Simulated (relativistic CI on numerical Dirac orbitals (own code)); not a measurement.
Radial Dirac CI calculation of Lr⁴⁺: levels, rates and radial parameters.

Command:

```sh
python run_levels.py task.json out
```

Input:

```
atom Lr  Z=103  charge=4  electrons=99
nucleus A=266  rms_radius_fm=5.9465
hamiltonian dirac-coulomb  breit=on  qed=on  c_scale=1
orbitals kli  potential=per-configuration
slater_scale 0.85
correlation p86
mixing on
configurations
  [Rn] 5f13
  [Rn] 5f11 6d2
  [Rn] 5f12 6d
  [Xe] 4f14 5d10 5f14 6s2 6p5
  [Rn] 5f12 7s
  [Xe] 4f14 5d10 5f13 6s2 6p5 6d
  [Rn] 5f12 5g
  [Rn] 5f12 7p
  [Xe] 4f14 5d10 5f13 6s2 6p4 6d2
  [Xe] 4f14 5d10 5f13 6s2 6p5 6f
  [Xe] 4f14 5d10 5f13 6s2 6p5 7s
  [Rn] 5f12 8s
  [Rn] 5f12 7d
  [Rn] 5f11 6f2
  [Rn] 5f12 6f
  [Xe] 4f14 5d10 5f14 6s2 6p4 6d
  [Rn] 5f12 8p
  [Rn] 5f11 6d 7s
  [Rn] 5f12 9s
  [Rn] 5f12 7f
end
```

Hardware: one thread of Neoverse-V1, on a shared host. Rates were computed among at most 60 levels.

Problem. How large is the problem, and how long does it take?

Solution. 7644 determinants at the lowest M give 7644 levels; 201 SCF iterations in all; about 17 s of CPU and 0.47 GiB at the peak.
